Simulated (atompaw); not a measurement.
# barium (Ba): PAW (atompaw) pseudisation with LDA (PW92), scalar-relativistic reference atom.

Input for atompaw 4.2.0.5:

```
Ba 56
LDA-PW scalarrelativistic loggrid 2001 logderivrange -4 5 226
6 6 5 0 0 0
6 1 0
5 2 0
0 0 0
c
c
c
c
v
v
c
c
c
v
v
c
c
v
2
3.00 2.95 2.50 2.50
n
n
y
0.3
n
custom rrkj gramschmidtortho besselshape
3 0.5 troulliermartins
2.50
3.00
2.00
2.85
3.00
3.00
PWSCFOUT
UPFDX 0.0125d0 UPFXMIN -7.d0 UPFZMESH 56.d0
END
```

Command:

```bash
atompaw < Ba.input > Ba.log
```

The program printed (summary file):

```
[... start of the log left out ...]
   Valence                  :     -423.41900717887012

 PAW parameters:
       lmax =            2
         rc =    3.0123612551233894
        irc =         1512
   rc_shape =    2.9523611752956276
    rc_vloc =    2.5134408893537197
    rc_core =    2.5134408893537197
   Vloc: Norm-conserving Troullier-Martins with l= 3;e=   5.0000E-01
   Projector type: RRKJ pseudization + Gram-Schmidt ortho.
   Bessel compensation charge shape zeroed at   2.9524E+00

 Number of basis functions     6
 No.   n  nodes  l      Energy         Cp coeff         Occ
  1    5    4    0   -0.2484615E+01  0.1000000E+01  0.2000000E+01
  2    6    5    0   -0.2460360E+00  0.2483177E+00  0.2000000E+01
  3    5    3    1   -0.1382151E+01  0.1000000E+01  0.6000000E+01
  4    6    4    1   -0.9405268E-01  0.1460670E+00  0.0000000E+00
  5    5    2    2   -0.1568111E+00  0.1000000E+01  0.0000000E+00
  6  999    3    2    0.3000000E+00  0.2775821E-02  0.0000000E+00

 Eigenvalues of overlap operator (in the basis of projectors):
    1       -4.33939453E-01
    2       -3.63351490E-01
    3        3.51791702E-01
    4        4.46127401E+00
    5        5.70493314E+00
    6        1.40990575E+01

The overlap operator has at least one negative eigenvalue!
It might be not positive definite...
Program is stopping.
This probably means that your projectors are too similar
or that your PAW basis is incomplete.
Advice: try to change your input parameters (f.i. : reference energies).
```

The run stopped because the overlap operator built from these waves and projectors is not positive definite.

The run took about 9.8 s on one core of a shared server CPU.
